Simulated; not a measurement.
Relaxation of H8O3Si3 (intended: SMILES O[SiH2][Si@H](O)O[SiH3]; all coordinates scaled by 1.40). Method: B3LYP (VWN5)/def2-TZVP, restricted as run.

Input:
```yaml
crystal:
  periodic: [false, false, false]
  atoms:
    - { symbol: O, position_ang: [-1.9242, 1.9986, 1.9743] }
    - { symbol: Si, position_ang: [-2.5981, 0.2925, 0.4231] }
    - { symbol: Si, position_ang: [-0.1189, -0.6885, -1.218] }
    - { symbol: O, position_ang: [-0.83, -2.4146, -2.7301] }
    - { symbol: O, position_ang: [1.5312, -1.6014, 0.2876] }
    - { symbol: Si, position_ang: [3.075, 0.1786, 0.7944] }
    - { symbol: H, position_ang: [-1.2703, 1.3122, 2.9859] }
    - { symbol: H, position_ang: [-3.4078, -1.2966, 1.452] }
    - { symbol: H, position_ang: [-4.005, 1.0584, -0.8694] }
    - { symbol: H, position_ang: [0.6133, 0.8848, -2.3364] }
    - { symbol: H, position_ang: [-1.6792, -1.7737, -3.6191] }
    - { symbol: H, position_ang: [2.0836, 1.8038, 1.5806] }
    - { symbol: H, position_ang: [4.4386, -0.4903, 2.1834] }
    - { symbol: H, position_ang: [4.0921, 0.7362, -0.9082] }
basis:
  gaussian: { orbitals: def2-TZVP }
hamiltonian:
  xc: b3lyp5
magnetization:
  spin_polarized: false
relax:
  f_tol: 0.004
  max_steps: 150
  escape_saddle: false
```

Output:

```
[...]
relax step  32: F+E_penalty+E_count = -29906.86729244 eV  Δ(F+E_penalty+E_count) = -1.196e-4 eV  max|allowed force component| = 1.256e-2 eV/Å  Δτ_max = 0.0165 Å  (32 SCF iters, accepted)
these checks for a lower state are left out or cut short: starts, cluster_reference, orbital_swaps, neighbouring_geometries, increment
integrals: 0.23 GiB planned
1588 factors; their error is unknown
mean field: 1.80 GiB planned
mean field -29906.86741719 eV, -1099.0571059790 hartree, gradient 1.1e-5 eV, S^2 0.000000; 0 other end points of the search recorded, 0 dependent functions left out
the calculation of the forces begins
reference -29906.86775838 eV, -1099.0571185175 hartree; 37, 37 occupied and 215, 215 virtual orbitals, 1588 factors
relax step  33: F+E_penalty+E_count = -29906.86741719 eV  Δ(F+E_penalty+E_count) = -1.248e-4 eV  max|allowed force component| = 4.176e-2 eV/Å  Δτ_max = 0.0534 Å  (31 SCF iters, accepted)
these checks for a lower state are left out or cut short: starts, cluster_reference, orbital_swaps, neighbouring_geometries, increment
integrals: 0.23 GiB planned
1588 factors; their error is unknown
mean field: 1.79 GiB planned
mean field -29906.86479421 eV, -1099.0570095863 hartree, gradient 2.1e-5 eV, S^2 0.000000; 0 other end points of the search recorded, 0 dependent functions left out
the calculation of the forces begins
reference -29906.86513644 eV, -1099.0570221628 hartree; 37, 37 occupied and 215, 215 virtual orbitals, 1588 factors
relax step  34: F+E_penalty+E_count = -29906.86479421 eV  Δ(F+E_penalty+E_count) = +2.623e-3 eV  max|allowed force component| = 1.296e-1 eV/Å  Δτ_max = 0.1155 Å  (29 SCF iters, rejected (line search))
these checks for a lower state are left out or cut short: starts, cluster_reference, orbital_swaps, neighbouring_geometries, increment
integrals: 0.23 GiB planned
1588 factors; their error is unknown
mean field: 1.79 GiB planned
mean field evaluation 256: about -29906.8631 eV, gradient 5.4e-5 eV
mean field -29906.86311086 eV, -1099.0569477243 hartree, gradient 1.1e-5 eV, S^2 0.000000; 0 other end points of the search recorded, 0 dependent functions left out
the calculation of the forces begins
reference -29906.86345161 eV, -1099.0569602464 hartree; 37, 37 occupied and 215, 215 virtual orbitals, 1588 factors
relax step  35: F+E_penalty+E_count = -29906.86311086 eV  Δ(F+E_penalty+E_count) = +4.306e-3 eV  max|allowed force component| = 2.307e-1 eV/Å  Δτ_max = 0.0325 Å  (32 SCF iters, rejected (line search))
these checks for a lower state are left out or cut short: starts, cluster_reference, orbital_swaps, neighbouring_geometries, increment
integrals: 0.23 GiB planned
1588 factors; their error is unknown
mean field: 1.79 GiB planned
mean field -29906.86760235 eV, -1099.0571127835 hartree, gradient 1.1e-5 eV, S^2 0.000000; 0 other end points of the search recorded, 0 dependent functions left out
the calculation of the forces begins
reference -29906.86794355 eV, -1099.0571253222 hartree; 37, 37 occupied and 215, 215 virtual orbitals, 1588 factors
relax step  36: F+E_penalty+E_count = -29906.86760235 eV  Δ(F+E_penalty+E_count) = -1.852e-4 eV  max|allowed force component| = 5.036e-3 eV/Å  Δτ_max = 0.0162 Å  (32 SCF iters, accepted)
these checks for a lower state are left out or cut short: starts, cluster_reference, orbital_swaps, neighbouring_geometries, increment
integrals: 0.23 GiB planned
1588 factors; their error is unknown
mean field: 1.80 GiB planned
mean field -29906.86766357 eV, -1099.0571150332 hartree, gradient 1.1e-5 eV, S^2 0.000000; 0 other end points of the search recorded, 0 dependent functions left out
the calculation of the forces begins
reference -29906.86800463 eV, -1099.0571275671 hartree; 37, 37 occupied and 215, 215 virtual orbitals, 1588 factors
relax step  37: F+E_penalty+E_count = -29906.86766357 eV  Δ(F+E_penalty+E_count) = -6.122e-5 eV  max|allowed force component| = 1.002e-2 eV/Å  Δτ_max = 0.0243 Å  (31 SCF iters, accepted)
these checks for a lower state are left out or cut short: starts, cluster_reference, orbital_swaps, neighbouring_geometries, increment
integrals: 0.23 GiB planned
1588 factors; their error is unknown
mean field: 1.79 GiB planned
mean field -29906.86767682 eV, -1099.0571155202 hartree, gradient 1.1e-5 eV, S^2 0.000000; 0 other end points of the search recorded, 0 dependent functions left out
the calculation of the forces begins
reference -29906.86801766 eV, -1099.0571280457 hartree; 37, 37 occupied and 215, 215 virtual orbitals, 1588 factors
relax step  38: F+E_penalty+E_count = -29906.86767682 eV  Δ(F+E_penalty+E_count) = -1.325e-5 eV  max|allowed force component| = 1.627e-2 eV/Å  Δτ_max = 0.0424 Å  (31 SCF iters, accepted)
these checks for a lower state are left out or cut short: starts, cluster_reference, orbital_swaps, neighbouring_geometries, increment
integrals: 0.23 GiB planned
1588 factors; their error is unknown
mean field: 1.79 GiB planned
mean field -29906.86771006 eV, -1099.0571167419 hartree, gradient 1.0e-5 eV, S^2 0.000000; 0 other end points of the search recorded, 0 dependent functions left out
the calculation of the forces begins
reference -29906.86805090 eV, -1099.0571292674 hartree; 37, 37 occupied and 215, 215 virtual orbitals, 1588 factors
relax step  39: F+E_penalty+E_count = -29906.86771006 eV  Δ(F+E_penalty+E_count) = -3.324e-5 eV  max|allowed force component| = 1.025e-2 eV/Å  Δτ_max = 0.0061 Å  (25 SCF iters, accepted)
these checks for a lower state are left out or cut short: starts, cluster_reference, orbital_swaps, neighbouring_geometries, increment
integrals: 0.23 GiB planned
1588 factors; their error is unknown
mean field: 1.79 GiB planned
mean field evaluation 288: about -29906.8675 eV, gradient 2.5e-1 eV
mean field -29906.86772009 eV, -1099.0571171102 hartree, gradient 8.4e-6 eV, S^2 0.000000; 0 other end points of the search recorded, 0 dependent functions left out
the calculation of the forces begins
reference -29906.86806097 eV, -1099.0571296375 hartree; 37, 37 occupied and 215, 215 virtual orbitals, 1588 factors
relax step  40: F+E_penalty+E_count = -29906.86772009 eV  Δ(F+E_penalty+E_count) = -1.002e-5 eV  max|allowed force component| = 4.962e-3 eV/Å  Δτ_max = 0.0053 Å  (24 SCF iters, accepted)
these checks for a lower state are left out or cut short: starts, cluster_reference, orbital_swaps, neighbouring_geometries, increment
integrals: 0.23 GiB planned
1588 factors; their error is unknown
mean field: 1.79 GiB planned
mean field -29906.86772456 eV, -1099.0571172745 hartree, gradient 1.4e-5 eV, S^2 0.000000; 0 other end points of the search recorded, 0 dependent functions left out
the calculation of the forces begins
reference -29906.86806542 eV, -1099.0571298009 hartree; 37, 37 occupied and 215, 215 virtual orbitals, 1588 factors
relax step  41: F+E_penalty+E_count = -29906.86772456 eV  Δ(F+E_penalty+E_count) = -4.469e-6 eV  max|allowed force component| = 3.711e-3 eV/Å  Δτ_max = 0.0040 Å  (24 SCF iters, accepted)
integrals: 0.23 GiB planned
1588 factors; their error is unknown
mean field: 1.79 GiB planned
mean field -29906.86772456 eV, -1099.0571172745 hartree, gradient 1.7e-5 eV, S^2 0.000000; 1 other end points of the search recorded, 0 dependent functions left out
the calculation of the forces begins
reference -29906.86806542 eV, -1099.0571298009 hartree; 37, 37 occupied and 215, 215 virtual orbitals, 1588 factors
Total energy: -29906.86806542 eV, -1099.0571298009 hartree
Atom 0 at    -2.124116     1.533327     1.377388 Å, force    -0.000599    -0.002323    -0.002078 eV/Å
Atom 1 at    -2.289767     0.220574     0.371559 Å, force    -0.001107     0.001510     0.000204 eV/Å
Atom 2 at    -0.321368    -0.156461    -0.866012 Å, force    -0.002670    -0.002213    -0.001427 eV/Å
Atom 3 at    -0.470975    -1.652847    -1.549562 Å, force    -0.000626     0.001415     0.000895 eV/Å
Atom 4 at     0.941847    -0.081134     0.187208 Å, force     0.003711     0.000798    -0.001060 eV/Å
Atom 5 at     2.556402     0.004871     0.463099 Å, force    -0.001937     0.000958     0.001408 eV/Å
Atom 6 at    -1.390355     1.530817     1.997671 Å, force     0.000954     0.000836     0.001302 eV/Å
Atom 7 at    -2.626867    -1.010520     1.136839 Å, force    -0.000286     0.000790    -0.000430 eV/Å
Atom 8 at    -3.426152     0.551588    -0.518333 Å, force     0.001098    -0.000776     0.001176 eV/Å
Atom 9 at    -0.045551     0.835609    -1.941931 Å, force     0.000208     0.000137     0.000112 eV/Å
Atom 10 at     0.061262    -1.876189    -2.317862 Å, force     0.000048    -0.000308    -0.000618 eV/Å
Atom 11 at     2.785002     0.829217     1.670942 Å, force     0.000257     0.000120     0.000479 eV/Å
Atom 12 at     3.104079    -1.353213     0.683860 Å, force     0.000839    -0.001263     0.000117 eV/Å
Atom 13 at     3.246859     0.624360    -0.694767 Å, force     0.000109     0.000318    -0.000081 eV/Å
Dipole moment:     0.416117    -0.081619    -0.133971 e Å
```

Vibrations at the relaxed geometry, end of the output:

```
Atom 6 at    -1.390355     1.530817     1.997671 Å, force     0.000964     0.000778     0.001250 eV/Å
Atom 7 at    -2.626867    -1.010520     1.136839 Å, force    -0.000297     0.000786    -0.000406 eV/Å
Atom 8 at    -3.426152     0.551588    -0.518333 Å, force     0.001081    -0.000800     0.001199 eV/Å
Atom 9 at    -0.045551     0.835609    -1.941931 Å, force     0.000272     0.000120     0.000116 eV/Å
Atom 10 at     0.061262    -1.876189    -2.317862 Å, force     0.000180    -0.000285    -0.000611 eV/Å
Atom 11 at     2.785002     0.829217     1.670942 Å, force     0.000137     0.000188     0.000519 eV/Å
Atom 12 at     3.104079    -1.353213     0.683860 Å, force     0.000728    -0.001306     0.000059 eV/Å
Atom 13 at     3.246859     0.624360    -0.694767 Å, force     0.000128     0.000341    -0.000086 eV/Å
Dipole moment:     0.416124    -0.081615    -0.133975 e Å
Vibrations: 23.86 32.79 45.83 57.17 92.74 189.36 202.62 232.36 251.83 323.06 411.80 516.59 599.86 711.87 732.78 737.67 741.87 817.55 839.64 841.39 882.50 901.18 931.50 959.57 964.94 969.35 997.13 1099.40 2172.15 2187.27 2217.40 2231.80 2233.16 2236.54 3854.88 3860.99 cm⁻¹, zero-point energy 2.300054 eV
```

Outcome: the intended bonds are there; minimum. Bonds are judged by distance (1.2 times the sum of covalent radii, 1.32 for bridging hydrogen, 1.5 where pieces are held stiffly; atoms across a flat four-ring of two O, N, S or halogen bridges, and doubly bridged s-block atoms, are not joined).
